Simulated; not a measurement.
A set of 12 reactions (group exchange), with CCSD(T)/CBS values in kJ/mol:

```csv
reaction,ΔE
`C[NH][AlH][O][SiH3]` + `[BH]1[O][GeH2]1` → `[SiH3][B]1[O][GeH2]1` + `C[NH][AlH][OH]`,112.4
`Cl[CH2][AlH][SeH]` + `C=C[SiH2]O` → `O[SiH2]/C=C/[SeH]` + `[AlH2][CH2]Cl`,169.6
`B[O][GeH2][F]` + `[SiH3][GeH3]` → `B[SiH2][GeH3]` + `[OH][GeH2][F]`,151.8
`C[SiH]1CS1` + GeH₄ → `[GeH3][SiH]1CS1` + CH₄,-23.1
`OC[SiH](O)F` + `[NH2][GeH3]` → `[NH2][GeH2][CH2]O` + `O[SiH2]F`,3.4
`N=[C](S)[GeH3]` + CH₃NH₂ → `[NH2][GeH3]` + `CC(=N)S`,-77.4
`Cl[CH2][AlH][SeH]` + `CBCl` → `CB(Cl)[SeH]` + `[AlH2][CH2]Cl`,63.1
`CB[TeH]` + `NCF` → `NCB[TeH]` + `CF`,62.9
`N=[C](S)[GeH3]` + `[GeH3][SiH2][SiH2][SiH2][GeH3]` → `[GeH3][SiH2][SiH2][SiH2][GeH2][GeH3]` + `N=CS`,-56.7
`C/C(F)=C\F` + `[Cl][GeH2][Cl]` → `[CH3][GeH]([Cl])[Cl]` + `F/C=C/F`,-21.9
`[Cl][Al]([Cl])[Cl]` + `C#C` → `C#[C][Al]([Cl])[Cl]` + HCl,93.6
`CB[TeH]` + `C=CC(=C)CF` → `C=CC(=C)[TeH]` + `CBCF`,84.4
```

Calculated with an electronic-structure code (gas phase, PBE0-D4/def2-TZVP geometries, no zero-point term in ΔE). CCSD(T)/CBS adds triple-zeta CCSD(T) − MP2 to the extrapolated MP2 energy (def2 sets, frozen cores). This one scheme is used for every species. Double bonds are as drawn, so ΔE can hold a change between cis and trans. Functionals use def2-TZVPP. B3LYP here is the variant with VWN-RPA as its local correlation; programs differ in this. def2 core potentials past Kr. For Ge, Se, Te outer-core shells are correlated without core-valence functions, which leaves a few kJ/mol of doubt a bond. Scalar relativity is left out up to krypton. One conformer a species, not always the lowest.

Give the mean, mean absolute and largest difference (level minus CCSD(T)/CBS, kJ/mol) for: PBE-D4, r2SCAN-D4, B3LYP-D4, ωB97X-V, PBE, HF/def2-TZVPP, MP2/def2-TZVPP, CCSD(T)/def2-TZVPP, HF/def2-QZVPP, MP2/def2-QZVPP, SCS-MP2/def2-QZVPP, HF/CBS(def2), MP2/CBS(def2), CCSD/CBS(def2). (An estimate is asked.)

The calculation gave: 
```tsv
level	mean	mean absolute	largest
PBE-D4	-3.8	6.9	-23.1
r2SCAN-D4	0.8	3.2	8.3
B3LYP-D4	-0.2	3.1	-8.3
ωB97X-V	1.0	2.9	-6.3
PBE	-2.9	6.7	-24.0
HF/def2-TZVPP	7.7	9.2	29.1
MP2/def2-TZVPP	-0.5	3.4	6.7
CCSD(T)/def2-TZVPP	-0.4	1.8	-5.2
HF/def2-QZVPP	8.0	9.6	31.7
MP2/def2-QZVPP	-0.1	2.8	6.5
SCS-MP2/def2-QZVPP	0.7	3.8	10.9
HF/CBS(def2)	8.0	9.7	32.0
MP2/CBS(def2)	-0.1	2.4	5.8
CCSD/CBS(def2)	1.0	1.5	4.8
```

The largest T1 diagnostic in the set is 0.017, for `[BH]1[O][GeH2]1` (customary mark 0.02).

CCSD(T)/CBS is a level of theory with its own doubt, and the functionals carry their triple-zeta basis error, so these figures describe this set and don't rank the functionals.

Wall-clock times of runs on species here (2 to 20 atoms): PBE-D4/def2-TZVPP single point (43 runs), 0.25 to 6 s each on 2 to 4 threads, plus one NVIDIA H100 GPU for 2 of the runs; r2SCAN-D4/def2-TZVPP single point (43 runs), 0.6 to 11 s each on 2 to 4 threads, plus one NVIDIA H100 GPU for 2 of the runs; MP2/def2-QZVPP single point (35 runs), 4.3 to 53 s each on 2 to 4 threads, plus one NVIDIA H100 GPU for 2 of the runs; PBE0-D4/def2-TZVP vibrational analysis (30 runs), 1.5 s to 4 min each on 2 to 4 threads. They ran on various AMD EPYC, Arm Neoverse and Intel Xeon processors (where recorded). Some hosts and some GPUs were shared, and the program was a development build.
